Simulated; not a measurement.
Db+, configuration [Rn] 5f13 6d2 7s2 7p1 (not the ground configuration).

All-electron calculation, Dirac Kohn-Sham, PBEsol, spin-unpolarised, spherical densities, point nucleus; open shells fill j = l - 1/2 first. Program: a radial shooting solver on a logarithmic mesh with Libxc functionals.

Energy parts (Ry):
part                        energy
total                  -79565.3926
kinetic                107772.0002
electron-nucleus      -214950.8637
Hartree                 28830.2914
exchange-correlation    -1216.8205

Orbitals (lengths in bohr, moments of r in powers of bohr):
1s1/2: occ. 2; eigenvalue (Ry) -11890.77; <1/r> 161.9
2s1/2: occ. 2; eigenvalue (Ry) -2343.858; <1/r> 42.30
2p1/2: occ. 2; eigenvalue (Ry) -2267.011; <1/r> 42.03
2p3/2: occ. 4; eigenvalue (Ry) -1709.199; <1/r> 26.61
3s1/2: occ. 2; eigenvalue (Ry) -616.5533; <1/r> 15.01
3p1/2: occ. 2; eigenvalue (Ry) -582.1449; <1/r> 14.85
3p3/2: occ. 4; eigenvalue (Ry) -449.2232; <1/r> 10.74
3d3/2: occ. 4; eigenvalue (Ry) -398.7157; <1/r> 10.65
3d5/2: occ. 6; eigenvalue (Ry) -374.3361; <1/r> 9.959
4s1/2: occ. 2; eigenvalue (Ry) -169.9717; <1/r> 6.408
4p1/2: occ. 2; eigenvalue (Ry) -154.0032; <1/r> 6.274
4p3/2: occ. 4; eigenvalue (Ry) -117.1257; <1/r> 4.871
4d3/2: occ. 4; eigenvalue (Ry) -93.07148; <1/r> 4.702
4d5/2: occ. 6; eigenvalue (Ry) -86.76131; <1/r> 4.458
4f5/2: occ. 6; eigenvalue (Ry) -55.07518; <1/r> 4.232
4f7/2: occ. 8; eigenvalue (Ry) -53.27274; <1/r> 4.141
5s1/2: occ. 2; eigenvalue (Ry) -41.75853; <1/r> 2.931
5p1/2: occ. 2; eigenvalue (Ry) -35.00519; <1/r> 2.810
5p3/2: occ. 4; eigenvalue (Ry) -24.99813; <1/r> 2.267
5d3/2: occ. 4; eigenvalue (Ry) -15.39755; <1/r> 2.054
5d5/2: occ. 6; eigenvalue (Ry) -13.94014; <1/r> 1.953
5f5/2: occ. 6; eigenvalue (Ry) -3.05360; <1/r> 1.509
5f7/2: occ. 7; eigenvalue (Ry) -2.79945; <1/r> 1.468
6s1/2: occ. 2; eigenvalue (Ry) -7.29362; <1/r> 1.250
6p1/2: occ. 2; eigenvalue (Ry) -5.12505; <1/r> 1.129
6p3/2: occ. 4; eigenvalue (Ry) -3.35515; <1/r> 0.8971
6d3/2: occ. 2; eigenvalue (Ry) -1.07254; <1/r> 0.6294
6d5/2: occ. 0; eigenvalue (Ry) -0.95057; <1/r> 0.5875
7s1/2: occ. 2; eigenvalue (Ry) -1.11999; <1/r> 0.4596
7p1/2: occ. 1; eigenvalue (Ry) -0.69878; <1/r> 0.3770
7p3/2: occ. 0; eigenvalue (Ry) -0.51651; <1/r> 0.3087

The highest occupied level is 7p1/2 at -9.507 eV. The configuration is held as typed, so some empty levels lie below it. The density falls to 0.001 e/bohr^3 at r = 4.66 bohr.

The calculation behind this needed 0.33 s (wall time) on one thread (processor not recorded).
